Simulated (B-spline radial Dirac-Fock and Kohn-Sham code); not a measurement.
**Cross section and asymmetry of the 7s subshell of Ac**

System: the free actinium atom in the configuration 1s2 2s2 2p6 3s2 3p6 3d10 4s2 4p6 4d10 4f14 5s2 5p6 5d10 6s2 6p6 6d1 7s2. The computed 7s threshold is 4.93 eV; without correlation, outer thresholds are uncertain by 1 to 2 eV. With an open shell the threshold is an average over the terms of the final ion.

Input file task.json (cfg lists n, l and occupation; rrms is the nuclear radius in fm):

```json
{"items": [{
  "Z": 89,
  "q": 0,
  "cfg": [[1, 0, 2], [2, 0, 2], [2, 1, 6], [3, 0, 2], [3, 1, 6], [3, 2, 10], [4, 0, 2], [4, 1, 6], [4, 2, 10], [4, 3, 14], [5, 0, 2], [5, 1, 6], [5, 2, 10], [6, 0, 2], [6, 1, 6], [6, 2, 1], [7, 0, 2]],
  "A": 227,
  "rrms": 5.6697,
  "do": ["binding", "quiet", "photo", "scan"],
  "hv": [21.22, 40.81, 60, 80, 100, 150, 200, 300, 400, 600, 800, 1000, 1253.6, 1486.9, 2000, 2984.4, 4000, 5414.7, 6000, 8047.8, 9251.7, 12000, 15000, 17479.3, 22162.9, 30000, 40000, 59318.2, 80000, 100000, 150000, 200000]
}]}
```

Launch: `python xray_run.py task.json out`

Method: independent-particle photoionisation in a Dirac-Hartree-Slater potential with a Latter tail, all multipoles, thresholds from Dirac-Fock ΔSCF. Computed with a radial atomic solver. Interchannel coupling and autoionising resonances are not included, so magnitudes near threshold are approximate.

Task: How do σ and β run from threshold to 400 eV kinetic energy?

Result: The cross section shows no minimum in this range. It is largest at the lowest energy, 9.80 Mb. β ranges from -0.89 (at 21.9 eV) to 1.72.

| kinetic energy (eV) | σ (Mb) | β |
| --- | --- | --- |
| 1.5 | 9.80 | 1.72 |
| 2.3 | 7.05 | 1.67 |
| 3.7 | 4.31 | 1.59 |
| 5.7 | 2.09 | 1.40 |
| 9.0 | 0.752 | 0.96 |
| 14.0 | 0.205 | -0.09 |
| 21.9 | 0.0726 | -0.89 |
| 34.2 | 0.0405 | -0.24 |
| 53.5 | 0.0184 | -0.04 |
| 83.7 | 0.00998 | 0.17 |
| 130.9 | 0.00798 | 0.95 |
| 204.6 | 0.00412 | 1.20 |
| 319.9 | 0.00250 | 1.42 |
